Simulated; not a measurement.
Reaction (formal loss of a carbene): `FC[SiH]1C[SiH2]1` → `C1[SiH2][SiH2]1` + `[CH]F`

Gas-phase electronic energies from the program, PBE0-D4/def2-TZVP geometries. CBS: MP2 limit from def2 TZ/QZ plus the TZ coupled-cluster correction, frozen cores. This one scheme is used for every species. Functionals use def2-TZVPP. B3LYP here is the variant with VWN-RPA as its local correlation; programs differ in this. HSE06 is defined as in plane-wave codes. One conformer a species, not always the lowest. Close contacts that the SMILES don't draw, and that count in the energies: H···Si 1.63 Å in `FC[SiH]1C[SiH2]1`.

| level | ΔE (kJ/mol) | difference from CCSD(T)/CBS |
| --- | --- | --- |
| LDA (SPW92) | 420.4 | 74.5 |
| PBE-D4 | 370.7 | 24.8 |
| revPBE-D4 | 361.1 | 15.2 |
| BLYP-D4 | 344.9 | -1.0 |
| r2SCAN-D4 | 364.0 | 18.1 |
| B97M-V | 353.2 | 7.3 |
| PBE0-D4 | 371.0 | 25.1 |
| B3LYP-D4 | 349.8 | 3.9 |
| r2SCANh-D4 | 365.1 | 19.2 |
| r2SCAN0-D4 | 366.6 | 20.7 |
| HSE06-D4 | 371.2 | 25.3 |
| BHLYP-D4 | 347.0 | 1.1 |
| ωB97X-V | 342.3 | -3.6 |
| ωB97M-V | 354.6 | 8.7 |
| B2PLYP | 343.1 | -2.8 |
| PBE-QIDH | 365.8 | 19.9 |
| PBE | 361.5 | 15.6 |
| revPBE | 335.5 | -10.4 |
| BLYP | 325.5 | -20.4 |
| r2SCAN | 361.5 | 15.6 |
| PBE0 | 363.1 | 17.2 |
| B3LYP | 335.2 | -10.7 |
| r2SCAN0 | 363.7 | 17.8 |
| HSE06 | 363.7 | 17.8 |
| BHLYP | 335.5 | -10.4 |
| LC-ωPBE | 352.4 | 6.5 |
| RPA@PBE/def2-TZVPP | 315.8 | -30.1 |
| HF/def2-SVP | 285.0 | -60.9 |
| MP2/def2-SVP | 348.8 | 2.9 |
| CCSD(T)/def2-SVP | 327.6 | -18.3 |
| HF/def2-TZVPP | 280.3 | -65.6 |
| MP2/def2-TZVPP | 364.3 | 18.4 |
| SCS-MP2/def2-TZVPP | 344.2 | -1.7 |
| CCSD/def2-TZVPP | 334.9 | -11.0 |
| CCSD(T)/def2-TZVPP | 340.2 | -5.7 |
| MP2/def2-QZVPP | 367.4 | 21.5 |
| SCS-MP2/def2-QZVPP | 346.4 | 0.5 |
| HF/CBS(def2) | 279.8 | -66.1 |
| MP2/CBS(def2) | 370.0 | 24.1 |
| CCSD/CBS(def2) | 340.7 | -5.2 |
| CCSD(T)/CBS | 345.9 | 0 |

Largest T1 diagnostic among the species: 0.018.

Leaving LDA and LC-ωPBE aside and taking each functional with its dispersion term where it has one, the values spread over 28.9 kJ/mol, from ωB97X-V to HSE06-D4. LDA lies +58.9 kJ/mol from PBE without D4. The D4 term adds +14.6 kJ/mol with B3LYP and +7.9 kJ/mol with PBE0; it sums over pairs of atoms, weighted by their polarisabilities, and B3LYP, whose exchange is more repulsive, gets the larger term. In def2-TZVPP, CCSD(T) changes the Hartree–Fock value by +59.9 kJ/mol (the triples alone add +5.2 kJ/mol) and MP2 changes it by +84.0 kJ/mol.

CCSD(T)/CBS has its own doubt, a few kJ/mol and more with outer-core shells, so smaller differences from it don't rank the levels.

Wall-clock times of runs on species here (3 to 12 atoms): CCSD(T)/def2-SVP single point (3 runs), 0.46 to 6 s each; BHLYP-D4/def2-TZVPP single point (3 runs), 0.61 to 3.9 s each; r2SCAN-D4/def2-TZVPP single point (3 runs), 1.1 to 6 s each; B97M-V/def2-TZVPP single point (3 runs), 1.6 to 11 s each; wB97M-V/def2-TZVPP single point (3 runs), 1.8 to 14 s each; PBE0-D4/def2-TZVP vibrational analysis (3 runs), 5.5 s to 3 min each. They ran on 2 to 4 threads of AMD EPYC 7B13 or Arm Neoverse V2 (where recorded). Some hosts were shared, and the program was a development build.
